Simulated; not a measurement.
Consider the redistribution: `B[SiH2]O[SiH2]F` + `BN(C)C` → `C[SiH2]O[SiH2]F` + `BN(B)C`.

Gas-phase electronic energies from the program, PBE0-D4/def2-TZVP geometries. CCSD(T)/CBS is the MP2 limit (def2-TZVPP, def2-QZVPP) plus CCSD(T) − MP2 in def2-TZVPP, frozen cores. This one scheme is used for every species. Functionals use def2-TZVPP. B3LYP here is the variant with VWN-RPA as its local correlation; programs differ in this. One conformer a species, not always the lowest.

```tsv
level	ΔE (kcal/mol)	difference from CCSD(T)/CBS
r2SCAN-D4	-46.2	0.5
PBE0-D4	-44.9	1.8
B3LYP-D4	-46.0	0.7
B2PLYP	-47.2	-0.5
CCSD/def2-TZVPP	-46.2	0.5
CCSD(T)/def2-TZVPP	-46.1	0.6
HF/def2-QZVPP	-47.9	-1.2
SCS-MP2/def2-QZVPP	-48.0	-1.3
MP2/CBS(def2)	-49.3	-2.6
CCSD/CBS(def2)	-46.7	0.0
CCSD(T)/CBS	-46.7	0
```

Largest T1 diagnostic among the species: 0.012.

From PBE to PBE0 (25 % exact exchange), in def2-TZVPP and without D4, ΔE moves by −1.4 kcal/mol.

CCSD(T)/CBS has its own doubt, a few kJ/mol and more with outer-core shells, so smaller differences from it don't rank the levels.

Wall-clock times of runs on species here (11 to 12 atoms): PBE0-D4/def2-TZVPP single point (4 runs), 2.2 to 6 s each; PBE0-D4/def2-TZVP vibrational analysis (3 runs), 1.9 to 5 min each. They ran on 2 to 4 threads of various AMD EPYC and Arm Neoverse processors (where recorded). Some hosts were shared with other jobs. The program was a development build.
